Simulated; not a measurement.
All-electron atom: Md2+ in [Rn] 5f13. All-electron calculation, scalar-relativistic Kohn-Sham, PBEsol, spin-polarised, spherical densities, point nucleus; open shells are filled with parallel spins first (spin-orbit coupling, left out, can overturn this in heavy ions); hard spherical wall at 5 bohr. Program: a radial shooting solver on a logarithmic mesh with Libxc functionals.

Unscreened Slater integrals over Kohn-Sham orbitals (hartree). They are taken over the spin-up orbitals. Empty in this configuration: 7s.

integral,value
"F0(5f,5f)",0.85385
"F2(5f,5f)",0.41842
"F4(5f,5f)",0.27193
"F6(5f,5f)",0.19929
"F0(5f,6p)",0.65573
"F2(5f,6p)",0.28015
"G2(5f,6p)",0.17920
"G4(5f,6p)",0.13187
"F0(5f,6s)",0.77584
"G3(5f,6s)",0.23671
"F0(5f,7s)",0.40048
"G3(5f,7s)",0.027755
"F0(6p,6p)",0.57410
"F2(6p,6p)",0.31299
"F0(6p,6s)",0.63576
"G1(6p,6s)",0.38098
"F0(6p,7s)",0.38156
"G1(6p,7s)",0.052594
"F0(6s,6s)",0.73351
"F0(6s,7s)",0.39474
"G0(6s,7s)",0.019590
"F0(7s,7s)",0.32528

Derived for the open shells (J is the average intra-shell exchange parameter used in DFT+U). 5f: F4/F2 = 0.650, F6/F2 = 0.476, J = (286 F2 + 195 F4 + 250 F6)/6435 = 0.03458 hartree.

The run behind this took 0.52 s on one thread (processor not recorded).
